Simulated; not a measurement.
All-electron atom: Pb II in [Hg] 6p1.

All-electron calculation, Dirac Kohn-Sham, PBE, spin-unpolarised, spherical densities, finite nucleus; open shells fill j = l - 1/2 first; Fermi nuclear charge, rms radius 5.5012 fm. Program: a radial shooting solver on a logarithmic mesh with Libxc functionals.

Energy parts (eV):
part                       energy
total                  -569328.55
kinetic                 662015.32
electron-nucleus      -1439821.44
Hartree                 219088.95
exchange-correlation    -10611.38

Orbitals (lengths in bohr, moments of r in powers of bohr; <r^-3> diverges for s and p1/2; r(max) is where P^2 peaks):
| orbital | occ. | eigenvalue (eV) | <r^-3> | r(max) | small-component weight |
|---|---|---|---|---|---|
| 1s1/2 | 2 | -87924.52 | - | 0.009845 | 9.78e-02 |
| 2s1/2 | 2 | -15719.69 | - | 0.05739 | 2.26e-02 |
| 2p1/2 | 2 | -15103.16 | - | 0.04198 | 2.27e-02 |
| 2p3/2 | 4 | -12913.89 | 23390 | 0.04970 | 1.99e-02 |
| 3s1/2 | 2 | -3778.562 | - | 0.1615 | 7.59e-03 |
| 3p1/2 | 2 | -3498.739 | - | 0.1504 | 7.54e-03 |
| 3p3/2 | 4 | -3010.290 | 5523 | 0.1660 | 6.75e-03 |
| 3d3/2 | 4 | -2547.799 | 969.3 | 0.1289 | 6.63e-03 |
| 3d5/2 | 6 | -2443.842 | 791.2 | 0.1331 | 6.42e-03 |
| 4s1/2 | 2 | -860.9181 | - | 0.3629 | 2.61e-03 |
| 4p1/2 | 2 | -739.5031 | - | 0.3603 | 2.52e-03 |
| 4p3/2 | 4 | -619.9455 | 1358 | 0.3919 | 2.21e-03 |
| 4d3/2 | 4 | -421.5574 | 216.3 | 0.3832 | 2.01e-03 |
| 4d5/2 | 6 | -399.2396 | 172.4 | 0.3928 | 1.93e-03 |
| 4f5/2 | 6 | -142.4586 | 37.88 | 0.3477 | 1.57e-03 |
| 4f7/2 | 8 | -137.4275 | 35.88 | 0.3521 | 1.54e-03 |
| 5s1/2 | 2 | -150.7919 | - | 0.7902 | 7.02e-04 |
| 5p1/2 | 2 | -109.3417 | - | 0.8284 | 6.15e-04 |
| 5p3/2 | 4 | -87.0123 | 249.5 | 0.9054 | 5.18e-04 |
| 5d3/2 | 4 | -29.8784 | 25.84 | 1.055 | 3.26e-04 |
| 5d5/2 | 6 | -27.2901 | 19.94 | 1.087 | 3.04e-04 |
| 6s1/2 | 2 | -18.8295 | - | 1.951 | 1.05e-04 |
| 6p1/2 | 1 | -10.9379 | - | 2.322 | 6.59e-05 |
| 6p3/2 | 0 | -9.1213 | 19.52 | 2.617 | 5.12e-05 |

The highest occupied level is 6p1/2 at -10.938 eV. For comparison, the ionisation energy in NIST's Atomic Spectra Database is 15.032 eV (measured). In exact Kohn-Sham theory the highest level is minus the ionisation energy, but local and semilocal functionals leave it too shallow, through self-interaction and a potential that decays too fast; potentials with the right tail come closer.

Beside tabulated values, note that spin-unpolarised runs miss the spin-polarisation part of the exchange energy of open shells.

Run time: the run behind this took 0.19 s (wall time) on one thread (processor not recorded).
